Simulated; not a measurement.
Species: Og I. Configuration: [Rn] 5f14 6d10 7s2 7p6 (a chosen configuration; the ground configuration is not known). Method: Dirac Kohn-Sham, exchange-only LDA, spin-unpolarised, spherical densities, finite nucleus; Fermi nuclear charge, rms radius 6.14 fm (estimated from 0.836 A^(1/3) + 0.57 fm); computed with a radial shooting solver on a logarithmic mesh with Libxc functionals.

Spin-orbit splittings of the eigenvalues, e(l+1/2) - e(l-1/2), with zeta = 2 splitting/(2l+1) and mean radii in bohr:

shell  occ.  splitting (eV)  zeta (eV)  <r> j=l-1/2  <r> j=l+1/2
2p        6           14760       9838      0.02739      0.04196
3p        6            3602       2401      0.08870       0.1147
3d       10           569.5      227.8      0.09741       0.1042
4p        6            1045      696.5       0.2025       0.2493
4d       10           157.7      63.08       0.2401       0.2520
4f       14           47.21      13.49       0.2307       0.2362
5p        6           312.3      208.2       0.4109       0.5000
5d       10           42.22      16.89       0.5222       0.5470
5f       14           9.805      2.801       0.6064       0.6206
6p        6           74.65      49.76       0.8449        1.056
6d       10           6.983      2.793        1.263        1.346
7p        6           9.008      6.005        2.097        3.023

Timing: the calculation behind this took 0.22 s (wall time) on one thread (processor not recorded).
